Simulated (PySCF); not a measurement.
PySCF input for Al(Cl)2(OMe) (CH₃AlCl₂O), SMILES C[O][Al]([Cl])[Cl], PBE0/def2-TZVP. Geometry: PBE0-D3(BJ)/def2-SVP. The structure was generated by enumeration; whether it is a known compound was not checked. One conformer was computed; it need not be the lowest.

```python
import numpy as np
from pyscf import gto, scf, dft, lo
from pyscf.data import radii
from pyscf.prop.polarizability import rks as pol

mol = gto.M(
    atom='''
    Al    0.09199540    0.10090517   -0.03271973
    Cl    1.40675552    1.67399659   -0.37642536
    Cl   -1.16610305    0.13201848    1.63261527
    O     0.06543302   -1.17957560   -1.11127699
    C    -0.58584906   -2.39268068   -1.31501621
    H    -1.11229549   -2.38617795   -2.28452389
    H     0.14432544   -3.21936338   -1.33809309
    H    -1.32743179   -2.61579310   -0.52694212
    ''',
    basis='def2-TZVP',
    charge=0,
    spin=0,
    max_memory=1600,
    verbose=4,
)
mf = dft.RKS(mol, xc='pbe0').density_fit(auxbasis='def2-universal-jkfit')
mf.grids.level = 3
mf.conv_tol = 1e-10
mf.max_cycle = 100
mf.kernel()
mf.analyze()

dm = mf.make_rdm1()
dma, dmb = (dm[0], dm[1]) if dm.ndim == 3 else (dm / 2, dm / 2)
S, Zs, sl = mol.intor('int1e_ovlp'), mol.atom_charges(), mol.aoslice_by_atom()[:, 2:]
def atom_sum(d, blocks=sl):
    return np.array([d[p0:p1].sum() for p0, p1 in blocks])
pop = {'Mulliken': (atom_sum(np.diag(dma @ S)), atom_sum(np.diag(dmb @ S)))}
for name, c in (('lowdin', lo.orth_ao(mol, 'lowdin', pre_orth_ao=None)), ('meta_lowdin', lo.orth_ao(mol, 'meta_lowdin'))):
    c = S @ c
    pop[name] = (atom_sum(np.diag(c.T @ dma @ c)), atom_sum(np.diag(c.T @ dmb @ c)))
orbo = mf.mo_coeff[:, mf.mo_occ > 0]
c = S @ lo.vec_lowdin(lo.iao.iao(mol, orbo), S)
ref = lo.iao.reference_mol(mol).aoslice_by_atom()[:, 2:]
pop['IAO'] = (atom_sum(np.diag(c.T @ dma @ c), ref), atom_sum(np.diag(c.T @ dmb @ c), ref))
for name, (a, b) in pop.items():
    print(name, 'charges', (Zs - a - b).round(4), 'spin', (a - b).round(4))
PS, RS = (dma + dmb) @ S, (dma - dmb) @ S
mayer = np.array([[(PS[a:b, c:d] * PS[c:d, a:b].T + RS[a:b, c:d] * RS[c:d, a:b].T).sum() for c, d in sl] for a, b in sl])
c = S @ lo.orth_ao(mol, 'lowdin', pre_orth_ao=None)
wa, wb = c.T @ dma @ c, c.T @ dmb @ c
wiberg = np.array([[2 * (wa[a:b, e:f]**2 + wb[a:b, e:f]**2).sum() for e, f in sl] for a, b in sl])
for i in range(mol.natm):
    for j in range(i):
        if max(mayer[i, j], wiberg[i, j]) > 0.1:
            print(f'bond order {mol.atom_symbol(j)}{j + 1}-{mol.atom_symbol(i)}{i + 1}: Mayer {mayer[i, j]:.3f}, Wiberg (Lowdin) {wiberg[i, j]:.3f}')
# multipoles about the centre of nuclear charge
Zn = np.array([gto.charge(mol.atom_pure_symbol(i)) for i in range(mol.natm)])
O = Zn @ mol.atom_coords() / Zn.sum()
R = mol.atom_coords() - O
with mol.with_common_orig(O):
    r, rr = mol.intor('int1e_r'), mol.intor('int1e_rr').reshape(3, 3, mol.nao, mol.nao)
dip = (Zs @ R - np.einsum('xij,ij->x', r, dma + dmb)) * 2.541746473
q2 = np.einsum('a,ax,ay->xy', Zs, R, R) - np.einsum('xyij,ij->xy', rr, dma + dmb)
quad = (1.5 * q2 - 0.5 * np.trace(q2) * np.eye(3)) * 1.3450342
print('dipole / D', dip.round(4), 'traceless quadrupole (Buckingham) / D A', quad.round(4))
# charges fitted to the electrostatic potential on shells of 1.4 to 2.0 van der Waals radii
rv = radii.VDW[Zn]
leb = dft.LebedevGrid.MakeAngularGrid(50)[:, :3]
pts = np.vstack([p for s in (1.4, 1.6, 1.8, 2.0) for i in range(mol.natm) for p in [mol.atom_coord(i) + s * rv[i] * leb]
                 for p in [p[(np.linalg.norm(p[:, None] - mol.atom_coords(), axis=2) >= s * rv - 1e-6).all(1)]]])
A = 1 / np.linalg.norm(pts[:, None] - mol.atom_coords(), axis=2)
V = A @ Zs - np.hstack([np.einsum('gij,ij->g', mol.intor('int1e_grids', grids=p), dma + dmb) for p in np.array_split(pts, 40)])
n = mol.natm
esp = np.linalg.solve(np.block([[A.T @ A, np.ones((n, 1))], [np.ones((1, n)), np.zeros((1, 1))]]), np.r_[A.T @ V, mol.charge])[:n]
print('ESP charges', esp.round(4))
p = pol.Polarizability(mf)
p.max_cycle_cphf = 60
try:
    alpha = p.polarizability()
except RuntimeError as err:
    print('polarisability failed:', err)
```

Output:

```
[...]
MO #101 energy= 1.66210850372323   occ= 0
MO #102 energy= 1.75105205501552   occ= 0
MO #103 energy= 1.7789814116196    occ= 0
MO #104 energy= 1.78298768505769   occ= 0
MO #105 energy= 1.79441626670861   occ= 0
MO #106 energy= 1.79725325656965   occ= 0
MO #107 energy= 1.80206122399316   occ= 0
MO #108 energy= 1.85459812591926   occ= 0
MO #109 energy= 1.85504283191746   occ= 0
MO #110 energy= 1.89617385537181   occ= 0
MO #111 energy= 1.89710054062213   occ= 0
MO #112 energy= 1.92095118942977   occ= 0
MO #113 energy= 1.93667153888691   occ= 0
MO #114 energy= 1.94774198301271   occ= 0
MO #115 energy= 1.99005146868446   occ= 0
MO #116 energy= 2.00384263328669   occ= 0
MO #117 energy= 2.03535909277633   occ= 0
MO #118 energy= 2.05028485183592   occ= 0
MO #119 energy= 2.07033815525139   occ= 0
MO #120 energy= 2.08577389499375   occ= 0
MO #121 energy= 2.09104758245945   occ= 0
MO #122 energy= 2.09250171811305   occ= 0
MO #123 energy= 2.09789209168428   occ= 0
MO #124 energy= 2.11223411396169   occ= 0
MO #125 energy= 2.12480800318282   occ= 0
MO #126 energy= 2.1835362688846    occ= 0
MO #127 energy= 2.20081788498237   occ= 0
MO #128 energy= 2.22380113931192   occ= 0
MO #129 energy= 2.2337534125967    occ= 0
MO #130 energy= 2.25517699913205   occ= 0
MO #131 energy= 2.25685653146847   occ= 0
MO #132 energy= 2.25837313580188   occ= 0
MO #133 energy= 2.27958673399644   occ= 0
MO #134 energy= 2.30123618859314   occ= 0
MO #135 energy= 2.3156349388026    occ= 0
MO #136 energy= 2.32271391830947   occ= 0
MO #137 energy= 2.37470189785197   occ= 0
MO #138 energy= 2.38409911430709   occ= 0
MO #139 energy= 2.40298666687754   occ= 0
MO #140 energy= 2.4369301191307    occ= 0
MO #141 energy= 2.48849588221195   occ= 0
MO #142 energy= 2.49519533183553   occ= 0
MO #143 energy= 2.53839573350796   occ= 0
MO #144 energy= 2.56177028549584   occ= 0
MO #145 energy= 2.61866056914214   occ= 0
MO #146 energy= 2.73088585896329   occ= 0
MO #147 energy= 2.75461097004718   occ= 0
MO #148 energy= 2.83093326393121   occ= 0
MO #149 energy= 2.84398018461432   occ= 0
MO #150 energy= 2.97238448598885   occ= 0
MO #151 energy= 3.07793954929298   occ= 0
MO #152 energy= 3.10246602645282   occ= 0
MO #153 energy= 3.17684725828043   occ= 0
MO #154 energy= 3.2227013611794    occ= 0
MO #155 energy= 3.28708327272386   occ= 0
MO #156 energy= 3.39240629467713   occ= 0
MO #157 energy= 3.40740400365541   occ= 0
MO #158 energy= 3.51553751324013   occ= 0
MO #159 energy= 3.56235861753426   occ= 0
MO #160 energy= 3.56312606213602   occ= 0
MO #161 energy= 3.61300224623496   occ= 0
MO #162 energy= 4.16397254989956   occ= 0
MO #163 energy= 4.1874386408443    occ= 0
MO #164 energy= 4.32647577778989   occ= 0
MO #165 energy= 4.5010584313587    occ= 0
MO #166 energy= 5.16156787909529   occ= 0
MO #167 energy= 5.1723103006712    occ= 0
MO #168 energy= 5.36509617146138   occ= 0
MO #169 energy= 5.36954885562985   occ= 0
MO #170 energy= 5.80302056034062   occ= 0
MO #171 energy= 5.86949283076968   occ= 0
MO #172 energy= 6.10466880501962   occ= 0
MO #173 energy= 6.47115122147973   occ= 0
MO #174 energy= 6.57154112688696   occ= 0
MO #175 energy= 6.81101628279401   occ= 0
MO #176 energy= 6.93119329674487   occ= 0
MO #177 energy= 7.15987218812942   occ= 0
MO #178 energy= 7.84838567032882   occ= 0
MO #179 energy= 9.19970552609798   occ= 0
MO #180 energy= 9.49805087945325   occ= 0
MO #181 energy= 9.71320183095463   occ= 0
MO #182 energy= 10.7575544632097   occ= 0
MO #183 energy= 10.7749830847688   occ= 0
MO #184 energy= 10.7794563143181   occ= 0
MO #185 energy= 10.8576565710545   occ= 0
MO #186 energy= 11.0315805332101   occ= 0
MO #187 energy= 11.0710666881622   occ= 0
MO #188 energy= 22.4277033227194   occ= 0
MO #189 energy= 24.7768693873642   occ= 0
MO #190 energy= 24.98084238395     occ= 0
MO #191 energy= 43.9011584125467   occ= 0
 ** Mulliken pop on meta-lowdin orthogonal AOs  **
 ** Mulliken pop  **
pop of  0 Al 1s           1.99997
pop of  0 Al 2s           1.99934
pop of  0 Al 3s           0.61349
pop of  0 Al 4s           0.01060
pop of  0 Al 5s           0.00024
pop of  0 Al 2px          1.99985
pop of  0 Al 2py          1.99987
pop of  0 Al 2pz          1.99986
pop of  0 Al 3px          0.40252
pop of  0 Al 3py          0.42520
pop of  0 Al 3pz          0.41901
pop of  0 Al 4px          0.00889
pop of  0 Al 4py          0.00942
pop of  0 Al 4pz          0.00972
pop of  0 Al 5px          0.00089
pop of  0 Al 5py          0.00082
pop of  0 Al 5pz          0.00090
pop of  0 Al 6px          0.00022
pop of  0 Al 6py          0.00043
pop of  0 Al 6pz          0.00047
pop of  0 Al 3dxy         0.00948
pop of  0 Al 3dyz         0.00872
pop of  0 Al 3dz^2        0.01222
pop of  0 Al 3dxz         0.00845
pop of  0 Al 3dx2-y2      0.01078
pop of  0 Al 4dxy         0.00205
pop of  0 Al 4dyz         0.00156
pop of  0 Al 4dz^2        0.00202
pop of  0 Al 4dxz         0.00191
pop of  0 Al 4dx2-y2      0.00152
pop of  0 Al 4f-3         0.00105
pop of  0 Al 4f-2         0.00167
pop of  0 Al 4f-1         0.00077
pop of  0 Al 4f+0         0.00092
pop of  0 Al 4f+1         0.00096
pop of  0 Al 4f+2         0.00096
pop of  0 Al 4f+3         0.00084
pop of  1 Cl 1s           1.99999
pop of  1 Cl 2s           1.99975
pop of  1 Cl 3s           1.82269
pop of  1 Cl 4s           0.00091
pop of  1 Cl 5s           0.00017
pop of  1 Cl 2px          1.99993
pop of  1 Cl 2py          1.99993
pop of  1 Cl 2pz          1.99994
pop of  1 Cl 3px          1.79745
pop of  1 Cl 3py          1.76349
pop of  1 Cl 3pz          1.89835
pop of  1 Cl 4px          0.00084
pop of  1 Cl 4py          0.00085
pop of  1 Cl 4pz          0.00078
pop of  1 Cl 5px          0.00037
pop of  1 Cl 5py          0.00048
pop of  1 Cl 5pz          0.00019
pop of  1 Cl 6px          0.00007
pop of  1 Cl 6py          0.00009
pop of  1 Cl 6pz          0.00006
pop of  1 Cl 3dxy         0.00795
pop of  1 Cl 3dyz         0.00260
pop of  1 Cl 3dz^2        0.00291
pop of  1 Cl 3dxz         0.00163
pop of  1 Cl 3dx2-y2      0.00388
pop of  1 Cl 4dxy         0.00057
pop of  1 Cl 4dyz         0.00027
pop of  1 Cl 4dz^2        0.00024
pop of  1 Cl 4dxz         0.00015
pop of  1 Cl 4dx2-y2      0.00041
pop of  1 Cl 4f-3         0.00033
pop of  1 Cl 4f-2         0.00022
pop of  1 Cl 4f-1         0.00020
pop of  1 Cl 4f+0         0.00014
pop of  1 Cl 4f+1         0.00015
pop of  1 Cl 4f+2         0.00004
pop of  1 Cl 4f+3         0.00043
pop of  2 Cl 1s           1.99999
pop of  2 Cl 2s           1.99975
pop of  2 Cl 3s           1.82756
pop of  2 Cl 4s           0.00122
pop of  2 Cl 5s           0.00017
pop of  2 Cl 2px          1.99993
pop of  2 Cl 2py          1.99994
pop of  2 Cl 2pz          1.99993
pop of  2 Cl 3px          1.81044
pop of  2 Cl 3py          1.90795
pop of  2 Cl 3pz          1.75065
pop of  2 Cl 4px          0.00082
pop of  2 Cl 4py          0.00081
pop of  2 Cl 4pz          0.00079
pop of  2 Cl 5px          0.00040
pop of  2 Cl 5py          0.00017
pop of  2 Cl 5pz          0.00057
pop of  2 Cl 6px          0.00007
pop of  2 Cl 6py          0.00006
pop of  2 Cl 6pz          0.00008
pop of  2 Cl 3dxy         0.00127
pop of  2 Cl 3dyz         0.00223
pop of  2 Cl 3dz^2        0.00499
pop of  2 Cl 3dxz         0.00777
pop of  2 Cl 3dx2-y2      0.00211
pop of  2 Cl 4dxy         0.00013
pop of  2 Cl 4dyz         0.00024
pop of  2 Cl 4dz^2        0.00046
pop of  2 Cl 4dxz         0.00057
pop of  2 Cl 4dx2-y2      0.00021
pop of  2 Cl 4f-3         0.00004
pop of  2 Cl 4f-2         0.00015
pop of  2 Cl 4f-1         0.00009
pop of  2 Cl 4f+0         0.00020
pop of  2 Cl 4f+1         0.00055
pop of  2 Cl 4f+2         0.00033
pop of  2 Cl 4f+3         0.00006
pop of  3 O 1s            1.99996
pop of  3 O 2s            1.58382
pop of  3 O 3s            0.00245
pop of  3 O 4s            0.00068
pop of  3 O 5s            0.00009
pop of  3 O 2px           1.74801
pop of  3 O 2py           1.47084
pop of  3 O 2pz           1.79734
pop of  3 O 3px           0.00468
pop of  3 O 3py           0.00284
pop of  3 O 3pz           0.00478
pop of  3 O 4px           0.00057
pop of  3 O 4py           0.00093
pop of  3 O 4pz           0.00119
pop of  3 O 3dxy          0.00160
pop of  3 O 3dyz          0.00170
pop of  3 O 3dz^2         0.00171
pop of  3 O 3dxz          0.00100
pop of  3 O 3dx2-y2       0.00082
pop of  3 O 4dxy          0.00013
pop of  3 O 4dyz          0.00032
pop of  3 O 4dz^2         0.00023
pop of  3 O 4dxz          0.00013
pop of  3 O 4dx2-y2       0.00011
pop of  3 O 4f-3          0.00020
pop of  3 O 4f-2          0.00015
pop of  3 O 4f-1          0.00027
pop of  3 O 4f+0          0.00009
pop of  3 O 4f+1          0.00002
pop of  3 O 4f+2          0.00022
pop of  3 O 4f+3          0.00028
pop of  4 C 1s            1.99991
pop of  4 C 2s            1.01033
pop of  4 C 3s            0.00298
pop of  4 C 4s            0.00141
pop of  4 C 5s            0.00011
pop of  4 C 2px           1.06358
pop of  4 C 2py           0.86653
pop of  4 C 2pz           1.13288
pop of  4 C 3px           0.00403
pop of  4 C 3py           0.00479
pop of  4 C 3pz           0.00289
pop of  4 C 4px           0.00034
pop of  4 C 4py           0.00062
pop of  4 C 4pz           0.00037
pop of  4 C 3dxy          0.00270
pop of  4 C 3dyz          0.00218
pop of  4 C 3dz^2         0.00158
pop of  4 C 3dxz          0.00199
pop of  4 C 3dx2-y2       0.00243
pop of  4 C 4dxy          0.00016
pop of  4 C 4dyz          0.00006
pop of  4 C 4dz^2         0.00013
pop of  4 C 4dxz          0.00017
pop of  4 C 4dx2-y2       0.00002
pop of  4 C 4f-3          0.00015
pop of  4 C 4f-2          0.00014
pop of  4 C 4f-1          0.00006
pop of  4 C 4f+0          0.00013
pop of  4 C 4f+1          0.00106
pop of  4 C 4f+2          0.00002
pop of  4 C 4f+3          0.00061
pop of  5 H 1s            0.87726
pop of  5 H 2s            0.00471
pop of  5 H 3s            0.00247
pop of  5 H 2px           0.00024
pop of  5 H 2py           0.00013
pop of  5 H 2pz           0.00074
pop of  6 H 1s            0.87715
pop of  6 H 2s            0.00472
pop of  6 H 3s            0.00247
pop of  6 H 2px           0.00053
pop of  6 H 2py           0.00050
pop of  6 H 2pz           0.00008
pop of  7 H 1s            0.89059
pop of  7 H 2s            0.00445
pop of  7 H 3s            0.00240
pop of  7 H 2px           0.00048
pop of  7 H 2py           0.00018
pop of  7 H 2pz           0.00056
 [note: PySCF takes these on meta-Lowdin orbitals]
 ** Mulliken atomic charges  **
charge of    0Al =      1.03237
charge of    1Cl =     -0.30846
charge of    2Cl =     -0.32273
charge of    3O =     -0.62716
charge of    4C =     -0.10436
charge of    5H =      0.11445
charge of    6H =      0.11456
charge of    7H =      0.10134
Dipole moment(X, Y, Z, Debye): -0.60483, -1.51514, -0.52872
Mulliken charges [ 0.6029 -0.2256 -0.2399 -0.2946 -0.2114  0.124   0.1241  0.1204] spin [0. 0. 0. 0. 0. 0. 0. 0.]
lowdin charges [-0.6858  0.3267  0.3121  0.0855 -0.3652  0.1095  0.1096  0.1076] spin [0. 0. 0. 0. 0. 0. 0. 0.]
meta_lowdin charges [ 1.0324 -0.3085 -0.3227 -0.6272 -0.1044  0.1144  0.1146  0.1013] spin [0. 0. 0. 0. 0. 0. 0. 0.]
IAO charges [ 1.1415 -0.3434 -0.3555 -0.6695 -0.186   0.1426  0.1428  0.1273] spin [0. 0. 0. 0. 0. 0. 0. 0.]
bond order Al1-Cl2: Mayer 1.230, Wiberg (Lowdin) 2.047
bond order Al1-Cl3: Mayer 1.201, Wiberg (Lowdin) 2.027
bond order Al1-O4: Mayer 1.288, Wiberg (Lowdin) 1.611
bond order Al1-C5: Mayer 0.053, Wiberg (Lowdin) 0.202
bond order O4-C5: Mayer 0.950, Wiberg (Lowdin) 1.549
bond order C5-H6: Mayer 0.968, Wiberg (Lowdin) 0.939
bond order C5-H7: Mayer 0.968, Wiberg (Lowdin) 0.939
bond order C5-H8: Mayer 0.964, Wiberg (Lowdin) 0.933
dipole / D [-0.6048 -1.5151 -0.5287] traceless quadrupole (Buckingham) / D A [[-0.5538 -1.2553  5.3542]
 [-1.2553  2.873   0.3007]
 [ 5.3542  0.3007 -2.3192]]
ESP charges [ 0.7495 -0.2518 -0.2486 -0.4035 -0.0376  0.0723  0.0718  0.0479]
Isotropic polarizability 60.5730125417
Polarizability anisotropy 6.12420229327
 [note: PySCF takes this from the diagonal elements only, so it depends on the orientation; the off-diagonal elements here (xy 8.03, xz -6.04, yz 4.06 bohr³) make the true anisotropy much larger]
```

The calculation finished and met its thresholds.

Cost: very roughly 90 core-seconds.
